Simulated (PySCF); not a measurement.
Molecule: `C=[CH][AlH2-][O+](C)C`, C₄H₁₁AlO.

Numbering as in the mapped SMILES `[CH2:1]=[CH:2][AlH2-:3][O+:4]([CH3:5])[CH3:6]`. Hydrogens are named by the atom that carries them. Ha(C1) is cis to Al3; Hb(C1) is trans to Al3.

Geometry PBE0-D3(BJ)/def2-SVP throughout; GIAO in PySCF, gas phase, one conformer, non-relativistic; equivalent atoms averaged; functional PBE0.

For orientation, pcSseg-1 gives these absolute shieldings σ: C2 27.0, C5/C6 122.7, Al3 400.7, O4 332.9, H(C2) 24.46, Hb(C1) 24.59, Ha(C1) 24.93, H(C5)/H(C6) 27.71, H(Al3) 27.13 ppm.

A run gave: C2 30.9, C5/C6 125.9, Al3 400.8, O4 324.8, H(C2) 24.67, Hb(C1) 24.73, Ha(C1) 25.14, H(C5)/H(C6) 27.93, H(Al3) 27.09 ppm (absolute shieldings σ).

Question: Which basis set was used in that run?
A. 6-31G*
B. 6-311+G(2d,p)
C. STO-3G
D. def2-SVP

Answer: B. C2 tells them apart best: 6-311+G(2d,p) gives 30.9, STO-3G gives 101.7, 6-31G* gives 54.5, def2-SVP gives 47.1 ppm.

Time and hardware: 5 timed runs behind this (inputs of 17 atoms) took 4.2 to 31 s of wall time each (median 15 s), on one thread (processor not recorded). Among them: PBE0/STO-3G NMR shielding, 4.2 s; PBE0/6-311+G(2d,p) NMR shielding, 31 s. The times give a sense of scale, and aren't a controlled comparison.
